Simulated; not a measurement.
Species: the krypton ion Kr4+. Configuration: [Ar] 3d10 4s1.5 4p2 4f0.5 (fractional occupations, a model configuration). Calculated with a radial shooting solver on a logarithmic mesh with Libxc functionals: scalar-relativistic Kohn-Sham, revPBE, spin-polarised, spherical densities, finite nucleus; open shells are filled with parallel spins first; Fermi nuclear charge, rms radius 4.1884 fm.

Radial electron density D(r) = 4 pi r^2 rho(r):

```
   r/bohr * D(r) (the largest magnitude, 51.8, reaches the edge; | marks zero)
 0.004976 |        *
 0.006637 |            *
 0.008781 |                  *
  0.01162 |                          *
   0.0155 |                                   *
   0.0205 |                                           *
  0.02735 |                                              *
  0.03618 |                                             *
  0.04788 |                                        *
  0.06386 |                                      *
  0.08449 |                                            *
   0.1127 |                                                      *
   0.1491 |                                                      *
   0.1973 |                                         *
   0.2631 |                               *
   0.3482 |                                   *
   0.4643 |                                      *
   0.6144 |                          *
   0.8129 |            *
    1.084 |     *
    1.435 |   *
    1.913 | *
    2.532 |*
     3.35 *
    4.468 *
    5.911 *
    7.884 *
```

D(r) has 3 maxima, at r = 0.0292, 0.130, 0.432 bohr, and minima at 0.0604, 0.274 bohr, inside which lie 2.07, 11.03 electrons.

Cost: the calculation behind this took 0.18 s of wall time on one thread (processor not recorded).
